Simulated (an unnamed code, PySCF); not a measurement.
Breaking the Br1–Br2 bond in Br2 (multiplicity 1 held). Energies count from the point at 2.316 Å.


R- and RO- levels are restricted; in cc, def2 and unpolarised 6-31G sets they are followed outwards from rest. Unrestricted levels (U-) break spin symmetry where that is lower. Active spaces are followed from rest. Curves can end on different states.

Correlated levels freeze the cores. Filled d and f shells under p-block atoms count as core. Rows in 3-21G carry no dispersion term and start afresh at each structure; the Pople sets are all-electron and without relativity.

Programs: the unnamed code with Gaussian orbitals; PySCF for 3-21G rows.

| level | energy at R = 9.263 Å (kcal/mol) |
|---|---|
| R-HF/3-21G | 129.21 |
| R-r2SCAN/cc-pVTZ | 85.35 |
| R-B3LYP/cc-pVTZ | [?] |
| U-wB97X-V/cc-pVTZ | 49.83 |
| R-CCSD(T)/cc-pVTZ | 33.12 |
| R-CCSDT(Q)/cc-pVTZ | 45.22 |
| SC-NEVPT2 on CASSCF(14,8)/cc-pVTZ | 49.02 |
| FIC-MRCISD on CASSCF(14,8)/cc-pVTZ | 44.34 |
| FIC-MRCISD+Q on CASSCF(14,8)/cc-pVTZ | 45.63 |

Coupled cluster on a closed-shell reference breaks down this far out, where CCSD(T) curves typically turn over: the R-CCSD(T) value of 33.12 kcal/mol, well below the multireference values of 44.34 to 49.02, is a failure of the method and not the bond's true energy.

Problem. Complete the blanks.

Solution. 
- R-B3LYP/cc-pVTZ, energy at R = 9.263 Å (kcal/mol): 88.73

Doubts at one or more of the structures used: a restricted determinant that unrestricted orbitals would lower (R-HF/3-21G, R-r2SCAN/cc-pVTZ, R-B3LYP/cc-pVTZ, R-CCSD(T)/cc-pVTZ, R-CCSDT(Q)/cc-pVTZ); a spin-contaminated determinant (U-wB97X-V/cc-pVTZ); other coupled-cluster roots lie near (R-CCSD(T)/cc-pVTZ, R-CCSDT(Q)/cc-pVTZ).
